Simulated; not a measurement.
Gas-phase electronic energies from the program, PBE0-D4/def2-TZVP geometries. CCSD(T)/CBS is the MP2 limit (def2-TZVPP, def2-QZVPP) plus CCSD(T) − MP2 in def2-TZVPP, frozen cores. Functionals use def2-TZVPP. B3LYP here is the variant with VWN-RPA as its local correlation; programs differ in this. One conformer a species, not always the lowest.

`CC(Cl)BN` + `OCF` → `NBOCF` + `CCCl`  (ligand exchange at a B–C bond)

```
   species  B3LYP-D4 energy (Eh)
`CC(Cl)BN`            -620.39650
     `OCF`            -215.07353
   `NBOCF`            -296.01569
    `CCCl`            -539.49833
```

Work out ΔE.

ΔE = (-296.01569) + (-539.49833) − (-620.39650) − (-215.07353) = -0.04399 Eh = -27.6 kcal/mol. CCSD(T)/CBS gives -26.7 kcal/mol.

Largest T1 diagnostic among the species: 0.012.

The D4 term adds +1.2 kcal/mol with B3LYP and +0.7 kcal/mol with PBE0; it sums over pairs of atoms, weighted by their polarisabilities, and B3LYP, whose exchange is more repulsive, gets the larger term. From PBE to PBE0 (25 % exact exchange), in def2-TZVPP and without D4, ΔE moves by −0.9 kcal/mol.

Wall times of runs on species here (6 to 12 atoms): PBE0-D4/def2-TZVPP single point (4 runs), 0.9 to 2.9 s each; PBE0-D4/def2-TZVP vibrational analysis (3 runs), 24 s to 2.8 min each. They ran on 2 to 4 threads of Arm Neoverse V1 or Arm Neoverse V2 (where recorded). Some hosts were shared, so the times are rough. The program was a development build.
